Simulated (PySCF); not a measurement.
# A survey of 29Si NMR shifts

Calculated, not measured (PySCF 2.14): GFN2-xTB geometry, shieldings: GIAO PBE0/pcSseg-1. No relativistic terms, no solvent, a single conformation, fast rotation and ring inversion assumed for equivalent nuclei.

Shieldings were converted by a linear fit to measured shifts: 29Si: δ = 279.94 − 0.822σ (rms 8.9 ppm, 72 shifts, 25.8 ppm with the 6 outliers that the fit left out vs TMS, solution or neat liquid). A few per cent of atoms miss by over 2 rms, more outside the fitted compound classes.

**Question.** Give the 29Si shifts of `CO[C@@H]1CCN[SiH2]1`, `CN[C@@H]1C[C@@]12C[C@@H]2S[SiH3]`, `[H]/N=C(\CCS[SiH3])C1CC1`.

**Answer.** 
```tsv
compound	environment	δ (ppm)
CO[C@@H]1CCN[SiH2]1	silicon bonded to C, N, 2 H, in a 5-membered ring	-32.5
CN[C@@H]1C[C@@]12C[C@@H]2S[SiH3]	silicon bonded to S, 3 H	-60.7
[H]/N=C(\CCS[SiH3])C1CC1	silicon bonded to S, 3 H	-50.4
```

**Question.** Match the shifts -12.6, -36.4, -53.1 ppm to `CCC/C=N/[SiH2]O`, `CC(=S)[C@H]1CCN([SiH3])C1`, `CO[Si]1(N)CCC1`.

**Answer.** -12.6: CO[Si]1(N)CCC1 (silicon bonded to 2 C, N, O, in a 4-membered ring); -36.4: CCC/C=N/[SiH2]O (silicon bonded to N, O, 2 H); -53.1: CC(=S)[C@H]1CCN([SiH3])C1 (silicon bonded to N, 3 H).

Cost: 6 timed runs behind this (PBE0/pcSseg-1 NMR shielding; inputs of 18 to 22 atoms) took 48 s to 2.8 min of wall time each (median 56 s), on one thread of various AMD EPYC, Arm Neoverse and Intel Xeon processors. The hosts were shared, so the times are rough.
